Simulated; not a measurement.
Reaction (silylene loss): `NC[SiH2][SiH3]` → `NC[SiH3]` + `[SiH2]`

Computed with an electronic-structure code on PBE0-D4/def2-TZVP structures; ΔE is electronic, products minus reactants. CCSD(T)/CBS is the MP2 limit (def2-TZVPP, def2-QZVPP) plus CCSD(T) − MP2 in def2-TZVPP, frozen cores. This one scheme is used for every species. DFT in def2-TZVPP. Each species was taken in one conformer, which may not be the lowest.

```json
{"level": "BLYP-D4", "ΔE (eV)": "2.34", "difference from CCSD(T)/CBS": "-0.11"}
{"level": "r2SCAN-D4", "ΔE (eV)": "2.71", "difference from CCSD(T)/CBS": "0.26"}
{"level": "r2SCAN0-D4", "ΔE (eV)": "2.71", "difference from CCSD(T)/CBS": "0.26"}
{"level": "ωB97M-V", "ΔE (eV)": "2.37", "difference from CCSD(T)/CBS": "-0.08"}
{"level": "CAM-B3LYP", "ΔE (eV)": "2.38", "difference from CCSD(T)/CBS": "-0.07"}
{"level": "LC-ωPBE", "ΔE (eV)": "2.67", "difference from CCSD(T)/CBS": "0.22"}
{"level": "MP2/def2-TZVPP", "ΔE (eV)": "2.53", "difference from CCSD(T)/CBS": "0.08"}
{"level": "CCSD(T)/def2-TZVPP", "ΔE (eV)": "2.39", "difference from CCSD(T)/CBS": "-0.06"}
{"level": "HF/def2-QZVPP", "ΔE (eV)": "2.17", "difference from CCSD(T)/CBS": "-0.28"}
{"level": "CCSD/CBS(def2)", "ΔE (eV)": "2.40", "difference from CCSD(T)/CBS": "-0.05"}
{"level": "CCSD(T)/CBS", "ΔE (eV)": "2.45", "difference from CCSD(T)/CBS": "0"}
```

(1) What do rigid-rotor, harmonic-oscillator terms from PBE0-D4/def2-TZVP frequencies (298.15 K, 1 bar) make of the CCSD(T)/CBS value? (Estimate.)

Largest T1 diagnostic among the species: 0.014.

Answers

(1) The calculation gave: ΔZPE = -0.15 eV, ΔH = +2.34 eV, ΔS = 143 J/(mol·K), ΔG = +1.90 eV.

From BLYP to BHLYP (50 % exact exchange), in def2-TZVPP and without D4, ΔE moves by +0.19 eV. The D4 term adds +0.13 eV with B3LYP and +0.07 eV with PBE0; it sums over pairs of atoms, weighted by their polarisabilities, and B3LYP, whose exchange is more repulsive, gets the larger term.

CCSD(T)/CBS has its own doubt, a few kJ/mol and more with outer-core shells, so smaller differences from it don't rank the levels.

B3LYP here is the variant with VWN-RPA as its local correlation; programs differ in this.

Wall times of runs on species here (3 to 13 atoms): BLYP-D4/def2-TZVPP single point (3 runs), 0.25 to 2.4 s each on 2 to 4 threads; CCSD(T)/def2-QZVPP single point, 2.1 s on 2 threads; r2SCAN0-D4/def2-TZVPP single point (3 runs), 0.5 to 6 s each on 2 to 4 threads; wB97M-V/def2-TZVPP single point (3 runs), 0.85 to 13 s each on 2 to 4 threads; MP2/def2-QZVPP single point (2 runs), 14 to 29 s each on 2 to 4 threads; PBE0-D4/def2-TZVP vibrational analysis (3 runs), 0.9 s to 2.8 min each on 2 to 4 threads. The processor was Arm Neoverse V2 (where recorded). Some hosts were shared, and the program was a development build.
